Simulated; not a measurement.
(1) Predict a relaxed structure of Rh(C5H4Cl)(CO)2 (C7H4ClO2Rh), charge 0, singlet, at PBE-D4/def2-SVP.

## Answers

(1) 
| atom | x (Å) | y (Å) | z (Å) |
| --- | --- | --- | --- |
| Rh1 | 0.612 | -0.345 | -0.492 |
| C2 | -0.244 | 1.393 | 0.694 |
| Cl3 | 0.494 | 2.946 | 0.889 |
| C4 | -0.112 | 0.298 | 1.629 |
| C5 | -0.944 | -0.743 | 1.138 |
| C6 | -1.625 | -0.270 | -0.057 |
| C7 | -1.228 | 1.072 | -0.311 |
| H8 | 0.521 | 0.291 | 2.522 |
| H9 | -1.074 | -1.730 | 1.597 |
| H10 | -2.355 | -0.843 | -0.641 |
| H11 | -1.573 | 1.737 | -1.109 |
| C12 | 0.935 | -1.945 | -1.370 |
| O13 | 1.124 | -2.954 | -1.916 |
| C14 | 2.231 | 0.327 | -1.101 |
| O15 | 3.240 | 0.766 | -1.473 |
Point group Cs (tolerance 0.1 Å). The metal has 7 neighbours: C 2.27 Å, C 2.33 Å, C 2.29 Å, C 2.28 Å, C 2.33 Å, C 1.85 Å, C 1.86 Å. This is one stationary point.

In the def2 sets Rh takes a core potential; there is no spin–orbit coupling.

Cost: the PBE-D4/def2-SVP relaxation behind this (15 atoms in its input) took 22 s of wall time on 4 threads of Arm Neoverse V1. The host was shared with other jobs. The program was a development build.
